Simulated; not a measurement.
Reactions of `O=COC=O`.

Program: an electronic-structure code. Geometries: PBE0-D4/def2-TZVP. ΔE: electronic, gas phase. CCSD(T)/CBS is the MP2 limit (def2-TZVPP, def2-QZVPP) plus CCSD(T) − MP2 in def2-TZVPP, frozen cores. This one scheme is used for every species. DFT in def2-TZVPP. def2 core potentials past Kr. For Te outer-core shells are correlated without core-valence functions, which leaves a few kJ/mol of doubt a bond. Each species was taken in one conformer, which may not be the lowest.

```csv
reaction,CCSD/CBS(def2) (kJ/mol),ωB97M-V (kJ/mol),CCSD(T)/CBS(def2) (kJ/mol)
`O=COC=O` + `NCF` → `O=CNCF` + `O=CO`,-60,-60,-59
`O=COC=O` + `[SiH3][TeH]` → `O=C[Te][SiH3]` + `O=CO`,-18,-14,-24
`O=COC=O` + `OC(F)(F)F` → `O=COC(F)(F)F` + `O=CO`,-21,-23,-21
`O=COC=O` + tert-butanol → `CC(C)(C)OC=O` + `O=CO`,-63,-66,-64
```

Largest T1 diagnostic: 0.017, for `O=COC=O`.

Wall-clock time of a run on species here: CCSD(T)/def2-QZVPP single point, 8 min. It ran on 2 threads of AMD EPYC. Shared host; development build.
